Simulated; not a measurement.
Values are calculated unless marked as measured or tabulated.
No XL, 63 electrons, occupied as [Kr] 4d10 4f14 5s2 5p1. Level of theory: non-relativistic Kohn-Sham, PBE, spin-polarised, spherical densities, point nucleus; open shells are filled with parallel spins first (spin-orbit coupling, left out, can overturn this in heavy ions); relativity is left out, which matters for an element this heavy (a radial shooting solver on a logarithmic mesh with Libxc functionals).

Unscreened Slater integrals over Kohn-Sham orbitals (cm^-1). They are taken over the spin-up orbitals.

integral,value
"F0(5p,5p)",339800
"F2(5p,5p)",182330
"F0(5p,5s)",341700
"G1(5p,5s)",235760
"F0(5p,4f)",418440
"F2(5p,4f)",133980
"G2(5p,4f)",36947
"G4(5p,4f)",35996
"F0(5p,4d)",412920
"F2(5p,4d)",141390
"G1(5p,4d)",39494
"G3(5p,4d)",40343
"F0(5s,5s)",343680
"F0(5s,4f)",421510
"G3(5s,4f)",36906
"F0(5s,4d)",415910
"G2(5s,4d)",41051
"F0(4f,4f)",707630
"F2(4f,4f)",374730
"F4(4f,4f)",244470
"F6(4f,4f)",178830
"F0(4f,4d)",670710
"F2(4f,4d)",333560
"F4(4f,4d)",215950
"G1(4f,4d)",343070
"G3(4f,4d)",235600
"G5(4f,4d)",172730
"F0(4d,4d)",649530
"F2(4d,4d)",333040
"F4(4d,4d)",226160

Derived for the open shells (J is the average intra-shell exchange parameter used in DFT+U). 5p: J = F2/5 = 36470 cm^-1.

The run behind this took 0.17 s of wall time on one thread (processor not recorded).
